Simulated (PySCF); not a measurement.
Predicted microwave data (wB97X-D/def2-SVPD in PySCF (dipole) on a GFN2-xTB geometry, gas phase) for one isomer of C6H9NS:

| Property | Result |
| --- | --- |
| Rotational constants | A = 3290, B = 1223, C = 1084 MHz |
| Dipole components | \|μa\| = 1.75 D, \|μb\| = 1.10 D, \|μc\| = 0.37 D |
| Inertial defect | -100.54 u·Å² |
| κ | -0.87 |

Problem. Which candidate fits, each taken in the one conformer that was computed?
A. `CN(C)c1cccs1`
B. `[CH3:1][CH2:2][c:3]1[n:4][c:5]([CH3:6])[cH:7][s:8]1` with C1–C2–C3–N4 112° (2-ethyl-4-methylthiazole)
C. `[CH3:1][S:2][c:3]1[cH:4][cH:5][cH:6][n:7]1[CH3:8]` with C1–S2–C3–C4 0°
D. `[CH3:1][CH2:2][CH2:3][c:4]1[cH:5][n:6][cH:7][s:8]1` with C1–C2–C3–C4 -64°, C2–C3–C4–C5 112°

Solution. D. It is CCCc1cncs1, an asymmetric top, point group C1. The candidates at the same level (rigid rotor, commonest isotopes):

```tsv
SMILES	A (MHz)	B (MHz)	C (MHz)	μa (D)	μb (D)	μc (D)	Δ (u·Å²)	point group	rotor
CSc1cccn1C	3027	1462	998.3	0.22	0.65	0.00	-6.38	Cs	asymmetric top
CN(C)c1cccs1	3414	1448	1035	1.79	0.34	0.33	-8.59	C1	asymmetric top
CCCc1cncs1	3290	1223	1084	1.75	1.10	0.37	-100.54	C1	asymmetric top
CCc1nc(C)cs1	3302	1257	979.6	0.16	0.66	0.18	-39.05	C1	asymmetric top
```

`CCc1nc(C)cs1` has C 10 % too low; `CN(C)c1cccs1` has B 18 % too high; `CSc1cccn1C` has B 20 % too high. No structure here is proved a minimum.

Timing: 4 timed runs behind this (TDDFT wB97X-D/def2-SVPD; inputs of 17 atoms) needed 53 s to 2 min of wall time each, on one thread of Arm Neoverse N1 or Arm Neoverse V1 (where recorded). Some hosts were shared, so the times are rough.
